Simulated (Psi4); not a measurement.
Two rigid molecules brought together: C2H6 ··· CH3F (SMILES CC and CF). Monomers: optimised at B3LYP-D3(BJ) (def2-TZVP), held rigid. Orientation: lowest of the rigid-body minima from ten starts at GFN2-xTB. Only R, the distance of the centres of mass, is varied, so the lowest point isn't the relaxed dimer.

Levels of theory: PBE/def2-TZVP, counterpoise-corrected (Psi4); PBE-D3(BJ)/def2-TZVP, counterpoise-corrected (Psi4); SAPT0/jun-cc-pVDZ, frozen core (Psi4).

Interaction energies in kcal/mol; the last columns give the difference from SAPT0:

| R / Å | PBE/def2-TZVP | PBE-D3(BJ)/def2-TZVP | SAPT0/jun-cc-pVDZ | PBE/def2-TZVP − SAPT0/jun-cc-pVDZ | PBE-D3(BJ)/def2-TZVP − SAPT0/jun-cc-pVDZ |
|---|---|---|---|---|---|
| 3.20 | 2.39 | 0.91 | 1.96 | 0.43 | -1.05 |
| 3.43 | 0.54 | -0.71 | 0.21 | 0.33 | -0.93 |
| 3.62 | -0.09 | -1.16 | -0.32 | 0.23 | -0.84 |
| 3.83 | -0.35 | -1.24 | -0.50 | 0.15 | -0.74 |
| 3.99 | -0.41 | -1.16 | -0.51 | 0.10 | -0.65 |
| 4.26 | -0.37 | -0.94 | -0.43 | 0.06 | -0.51 |
| 4.49 | -0.30 | -0.74 | -0.34 | 0.05 | -0.39 |
| 4.80 | -0.20 | -0.51 | -0.24 | 0.05 | -0.26 |
| 5.31 | -0.09 | -0.26 | -0.14 | 0.05 | -0.13 |
| 6.04 | -0.02 | -0.10 | -0.06 | 0.04 | -0.04 |
| 7.00 | 0.00 | -0.04 | -0.02 | 0.02 | -0.01 |
| 8.35 | 0.00 | -0.01 | -0.01 | 0.01 | 0.00 |

PBE/def2-TZVP is furthest from SAPT0/jun-cc-pVDZ at 3.20 (0.43 kcal/mol, above); its mean absolute difference over the points is 0.13 kcal/mol.

PBE-D3(BJ)/def2-TZVP is furthest from SAPT0/jun-cc-pVDZ at 3.20 (-1.05 kcal/mol, below); its mean absolute difference over the points is 0.46 kcal/mol.
